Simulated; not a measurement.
Reactions of CH$_{7}$BSn, SMILES `B[CH2][SnH3]`.

Program: an electronic-structure code. Geometries: PBE0-D4/def2-TZVP. ΔE: electronic, gas phase. CCSD(T)/CBS adds triple-zeta CCSD(T) − MP2 to the extrapolated MP2 energy (def2 sets, frozen cores). This one scheme is used for every species. Functionals use def2-TZVPP. Elements past krypton have def2 core potentials. For Sn outer-core shells are correlated without core-valence functions, which leaves a few kJ/mol of doubt a bond. One conformer a species, not always the lowest. Close contacts that the SMILES don't draw, and that count in the energies: O···B 1.68 Å in `BCO`; H···B 1.31 Å in `B[Si](B)(C)[SiH3]`.

```json
{"reaction": "`B[CH2][SnH3]` + `C=C[O][AlH][OH]` → `C=C[O][AlH][SnH3]` + `BCO`", "ωB97M-V (kJ/mol)": "207", "B2PLYP (kJ/mol)": "213", "MP2/CBS(def2) (kJ/mol)": "229"}
{"reaction": "`B[CH2][SnH3]` + `F[SiH]1C[SiH2][SiH2]1` → `B[SiH]1C[SiH2][SiH2]1` + `F[CH2][SnH3]`", "ωB97M-V (kJ/mol)": "260", "B2PLYP (kJ/mol)": "270", "MP2/CBS(def2) (kJ/mol)": "280"}
{"reaction": "`B[CH2][SnH3]` + `OC[SiH2]Cl` → `BOC[SiH2]Cl` + `[CH3][SnH3]`", "ωB97M-V (kJ/mol)": "-114", "B2PLYP (kJ/mol)": "-121", "MP2/CBS(def2) (kJ/mol)": "-109"}
{"reaction": "`B[CH2][SnH3]` + `C=C=N` → `BCN=C=C` + `[SnH4]`", "ωB97M-V (kJ/mol)": "77", "B2PLYP (kJ/mol)": "75", "MP2/CBS(def2) (kJ/mol)": "93"}
{"reaction": "`B[CH2][SnH3]` + `NBF` → `FBN[CH2][SnH3]` + BH₃", "ωB97M-V (kJ/mol)": "131", "B2PLYP (kJ/mol)": "128", "MP2/CBS(def2) (kJ/mol)": "135"}
{"reaction": "`B[CH2][SnH3]` + `O=CO` → `O=C[O][SnH3]` + `BC`", "ωB97M-V (kJ/mol)": "-34", "B2PLYP (kJ/mol)": "-37", "MP2/CBS(def2) (kJ/mol)": "-29"}
{"reaction": "`B[CH2][SnH3]` + CH₃OH → `BCOC` + `[SnH4]`", "ωB97M-V (kJ/mol)": "89", "B2PLYP (kJ/mol)": "90", "MP2/CBS(def2) (kJ/mol)": "117"}
{"reaction": "`B[CH2][SnH3]` + `B[Si](C)(F)[SiH3]` → `B[Si](B)(C)[SiH3]` + `F[CH2][SnH3]`", "ωB97M-V (kJ/mol)": "247", "B2PLYP (kJ/mol)": "266", "MP2/CBS(def2) (kJ/mol)": "256"}
{"reaction": "`B[CH2][SnH3]` + `CC(C)N` → `BNC(C)C` + `[CH3][SnH3]`", "ωB97M-V (kJ/mol)": "-124", "B2PLYP (kJ/mol)": "-127", "MP2/CBS(def2) (kJ/mol)": "-118"}
{"reaction": "`B[CH2][SnH3]` + `OCF` → `FC[O][SnH3]` + `BC`", "ωB97M-V (kJ/mol)": "-12", "B2PLYP (kJ/mol)": "-15", "MP2/CBS(def2) (kJ/mol)": "-4"}
```

(1) Give the CCSD(T)/CBS values in the same order. (An estimate is asked.)

Largest T1 diagnostic: 0.017, for `O=C[O][SnH3]`.

Results:

(1) The calculation gave: 216, 272, -112, 87, 130, -32, 105, 261, -120, -8 kJ/mol.

Wall times of runs on species here (4 to 15 atoms): PBE0-D4/def2-TZVPP single point (27 runs), 0.45 to 6.5 s each on 2 to 4 threads, plus one NVIDIA H100 GPU for one of the runs; wB97M-V/def2-TZVPP single point (27 runs), 1.5 to 25 s each on 2 to 4 threads, plus one NVIDIA H100 GPU for one of the runs; PBE0-D4/def2-TZVP relaxation (27 runs), 2 s to 1.7 min each on 2 to 4 threads, plus one NVIDIA H100 GPU for one of the runs; CCSD(T)/def2-TZVPP single point (27 runs), 0.85 s to 16 min each on 2 to 4 threads, plus one NVIDIA H100 GPU for one of the runs. They ran on various AMD EPYC, Arm Neoverse and Intel Xeon processors (where recorded). Some hosts and some GPUs were shared, and the program was a development build.
